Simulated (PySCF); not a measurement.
B(H)(Me)(vinyl) (C3H7B), SMILES C=CBC.

Geometry: B3LYP-D3(BJ)/def2-SVP. The structure was generated by enumeration, and PubChem lists no compound with its InChIKey, so it may never have been made. The values are those of a single conformer.

Two levels are set side by side: TDDFT-PBE/def2-SVPD (PySCF) and TDDFT-LC-ωPBE/def2-SVPD (PySCF). Vertical, same geometry. The lowest singlet is HOMO−1→LUMO 94 % with PBE and HOMO−1→LUMO 78 %, HOMO−2→LUMO 17 % with the other functional; states are paired by order. Differences are taken from unrounded values.

| quantity | TDDFT-LC-ωPBE | TDDFT-PBE | TDDFT-PBE minus TDDFT-LC-ωPBE |
|---|---|---|---|
| lowest singlet excitation (eV) | 5.55 | 4.66 | -0.88 |
| lowest triplet excitation (TDA) (eV) | 3.50 | 3.63 | 0.13 |
| first bright state (f over 0.05) (eV) | 6.27 | 5.71 | -0.56 |
| its oscillator strength | 0.32 | 0.26 | -0.06 |

Functionals without exact exchange tend to place singlet excitations lower, as here. Differences between two approximate levels are no errors against the true value.

Rough cost on one machine, each run with all the roots and properties that it gave: TDDFT-LC-ωPBE against TDDFT-PBE about 5 times.
